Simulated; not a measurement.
# Worked example: CH5GaO2 + C3H9BO → CH5GaO3 + C3H9B

Species: CH5GaO2 `C[O][GaH][OH]`, singlet; C3H9BO `CCB(C)O`, singlet; CH5GaO3 `C[O][Ga]([OH])[OH]`, singlet; C3H9B `CBCC`, singlet. The partners trade H for OH: Ga–H and B–OH bonds give way to Ga–OH and B–H.

Shapes, held fixed at every level: PBE0-D4/def2-TZVP. Flexible molecules stand in one conformer, not always the lowest. Programs: an electronic-structure code. The zero-point and thermal change to 298 K, harmonic and unscaled (PBE0-D4/def2-TZVP), is -1.4 kJ/mol.

At CCSD(T)/def2-TZVPP; 1 Eh = 2625.50 kJ/mol:

| species | energy (Eh) |
| --- | --- |
| CH5GaO2 | -2114.813751 |
| C3H9BO | -219.506664 |
| CH5GaO3 | -2189.988190 |
| C3H9B | -144.293650 |

Task: Work out ΔH(298 K) of the reaction at this level.

Result: 
1. Products less reactants: (-2189.988190) + (-144.293650) − [(-2114.813751) + (-219.506664)] = 0.038575 Eh = +101.3 kJ/mol.
2. With the thermal change: +101.3 + (-1.4) = +99.9 kJ/mol.

Other levels give +96.3 (MP2/def2-TZVPP) to +124.3 kJ/mol (SPW92/def2-TZVPP). No measured value is set beside it here. Relativity is left out for Ga. Outer-core shells of Ga are correlated in most correlated rows, in sets that cover them unevenly.

Run times: 28 timed runs behind this (inputs of 9 to 14 atoms) needed 1.2 s to 5.4 min of wall time each (median 4.6 s), on 2 to 4 threads of various AMD EPYC and Arm Neoverse processors (where recorded), plus one NVIDIA H100 GPU for 2 of the runs. Some hosts and some GPUs were shared with other jobs. The program was a development build.
